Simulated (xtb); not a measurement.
The xtb input:
```
$ xtb mol.xyz --gfn 0 --chrg 1 --json

# file mol.xyz
4

Si    -0.94269567     0.01012546    -0.02707879
Cl     0.98099277    -0.01053681     0.02817887
H     -1.72598901     1.23865864    -0.06654742
H     -1.75314884    -1.20128934    -0.03339030
```

Q: Estimate the total energy that GFN0-xTB run with xtb returns for this input.

A: -5.4926 Eh

Q: What HOMO-LUMO gap does GFN0-xTB give?

A: 4.39 eV

Q: What is the computed partial charges in atom order (GFN0-xTB)?

A: Si1 0.64, Cl2 0.07, H3 0.15, H4 0.15
